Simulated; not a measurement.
A structure drawn as `CC(F)C=[Se]`, with this starting geometry:

Cartesian coordinates in Å:
```
C 0.938 -0.245 -0.497
C -0.044 -0.298 0.581
F 0.412 0.437 1.650
C -1.385 0.289 0.151
Se -1.234 2.109 -0.471
H 1.971 -0.625 -0.158
H 0.652 -0.826 -1.382
H 1.145 0.848 -0.826
H -0.199 -1.321 0.876
H -2.255 -0.368 0.077
```

Charge 0, multiplicity 1.

**Question.** Does it keep its bonds when the program relaxes it at PBE-D4/def2-SVP and then PBE0-D4/def2-TZVP?

**Answer.** Yes, every drawn bond is still there and no new one forms.

**Question.** Give the relaxed structure. (Estimate.)

**Answer.** Computed: 
Z-matrix (Å, degrees):
```
C
C 1 1.519
H 1 1.091 2 109.8
H 1 1.091 2 109.5 3 119.8
H 1 1.091 2 110.7 3 -120.3
F 2 1.372 1 109.2 3 -62.0
C 2 1.487 1 111.4 3 62.4
H 2 1.101 1 109.5 3 -179.1
Se 7 1.745 2 127.2 1 -117.3
H 7 1.091 2 113.0 1 62.0
```
No frequency check was run.

Atoms count as bonded under 1.1 times the sum of their covalent radii (H–H under 0.85 Å, pairs among N, O and F under 1.55 Å), and a drawn bond as lost past 1.3 times.

Wall time of a run on this molecule (10 atoms): PBE0-D4/def2-TZVP relaxation, 18 s. It ran on 4 threads of Arm Neoverse V2. The host was shared, so the time is rough. The program was a development build.
